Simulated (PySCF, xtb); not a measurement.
Ga(H)2(OH)(AsH3) (AsGaH₆O), SMILES [AsH3].[OH][GaH2] (of its parts, which are bonded in the computed structure), neutral, multiplicity 1.

Harmonic wavenumbers (cm⁻¹) from GFN2-xTB in xtb 6.7.1 at its own minimum, in rising order: 38, 83, 112, 150, 172, 191, 314, 324, 443, 492, 593, 711, 958, 1006, 1017, 1695, 1724, 1869, 1992, 2011, 3715.

Task: What does PySCF with PBE-D3(BJ)/def2-SVP give at its own minimum? (An estimate is asked for; the answer gives what the named calculation found.)

Result: 72, 108, 123, 197, 280, 336, 429, 474, 602, 631, 703, 809, 887, 973, 973, 1893, 1933, 2135, 2194, 2215, 3734. Paired by order, the mean absolute difference is 114 cm⁻¹ and the zero-point energies are 28.0 and 31.0 kcal/mol.
